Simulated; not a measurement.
Abstraction of Br: GeH2Br2 + GeH(CH3)2 → GeH2Br + GeH(CH3)2Br

Species: GeH2Br2 `[Br][GeH2][Br]`, singlet; GeH(CH3)2, doublet; GeH2Br `[GeH2][Br]`, doublet; GeH(CH3)2Br, singlet. A radical takes Br: the energy is the difference in strength between two Ge–Br bonds in different surroundings.

Shapes, held fixed at every level: PBE0-D4/def2-TZVP. Programs: an electronic-structure code. Electronic energies: no zero-point or thermal term.

| level | kind | ΔE (kJ/mol) | less CCSD(T)/def2-TZVPP | core time (sum over the molecules) |
| --- | --- | --- | --- | --- |
| HF/def2-TZVPP | Hartree–Fock | -31.3 | -1.0 | – |
| PBE-D4/def2-TZVPP | GGA | -31.0 | -0.7 | 28 s |
| r2SCAN-D4/def2-TZVPP | meta-GGA | -31.7 | -1.4 | 54 s |
| B3LYP-D4/def2-TZVPP | global hybrid | -32.8 | -2.5 | 52 s |
| wB97X-V/def2-TZVPP | range-separated hybrid | -32.2 | -1.9 | 94 s |
| B2PLYP/def2-TZVPP | double hybrid | -31.1 | -0.8 | 60 s |
| CCSD(T)/def2-TZVPP | coupled cluster or CI | -30.3 | 0.0 | 14 min |

The highest level, CCSD(T)/def2-TZVPP, gives ΔE = -30.3 kJ/mol; the levels span -32.8 to -30.3. The column of differences is taken from that level and isn't an error. No measured value is set beside it here. Open shells run unrestricted. Relativity is left out for Br, Ge. Outer-core shells of Br, Ge are correlated in most correlated rows, in sets that cover them unevenly. Core time is wall time times threads, on shared x86 and Arm servers, and rough.

Timing: 27 timed runs behind this (inputs of 4 to 11 atoms) took 1.2 s to 4.5 min of wall time each (median 6.5 s), on 2 to 4 threads of AMD EPYC 7R13 or Arm Neoverse V1 (where recorded), plus one NVIDIA H100 GPU for one of the runs. Some hosts and some GPUs were shared with other jobs. The program was a development build.
